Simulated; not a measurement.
Pr5+, configuration [Kr] 4d9.75 5s2 5p6 4f0.25 (fractional occupations, a model configuration).

Method: scalar-relativistic Kohn-Sham, r2SCAN, spin-polarised, spherical densities, finite nucleus; open shells are filled with parallel spins first (spin-orbit coupling, left out, can overturn this in heavy ions); meta-GGA in the generalised Kohn-Sham scheme; Fermi nuclear charge, rms radius 4.8919 fm; computed with a radial shooting solver on a logarithmic mesh with Libxc functionals.

Energy parts (Ry):
part                       energy
total                 -18463.8762
kinetic                19611.2477
electron-nucleus      -44500.5198
Hartree                 6852.5089
exchange-correlation    -427.1129

Orbitals (lengths in bohr, moments of r in powers of bohr; r(max) is where P^2 peaks; r(90%) holds 90 % of the orbital's charge):
orbital  occ.  eigenvalue (Ry)   r(max)  r(90%)
1s up       1        -3083.646  0.01541  0.0435
1s down     1        -3083.646  0.01541  0.0435
2s up       1        -502.3046  0.08721   0.159
2s down     1        -502.2910  0.08721   0.159
2p up       3        -449.7798  0.07029   0.147
2p down     3        -449.7694  0.07029   0.147
3s up       1        -113.5408   0.2488   0.399
3s down     1        -113.5299   0.2488   0.399
3p up       3        -96.81498   0.2437   0.404
3p down     3        -96.80257   0.2437   0.404
3d up       5        -73.34581   0.2009   0.386
3d down     5        -73.32966   0.2009   0.386
4s up       1        -27.23741   0.5769   0.884
4s down     1        -27.18192   0.5768   0.884
4p up       3        -21.68037   0.6010   0.944
4p down     3        -21.62487   0.6009   0.944
4d up       5        -13.68785   0.6284    1.06
4d down  4.75        -13.63352   0.6284    1.06
4f up    0.25         -5.10955   0.6424    1.42
4f down     0         -5.06415   0.6427    1.43
5s up       1         -7.26558    1.291    1.98
5s down     1         -7.24834    1.293    1.98
5p up       3         -5.70072    1.420    2.20
5p down     3         -5.68841    1.422    2.20
5d up       0         -3.55087    1.710    2.74
5d down     0         -3.54386    1.713    2.74
6s up       0         -2.72810    2.699    4.02
6s down     0         -2.72193    2.697    4.02

The highest occupied level is 4f up at -69.519 eV. Summed over all electrons, <r^2> = 31.48 bohr^2, which gives a Langevin (diamagnetic) susceptibility term of -24.9 x 10^-6 cm^3/mol.

Time and hardware: the calculation behind this took 0.21 s on one thread (processor not recorded).
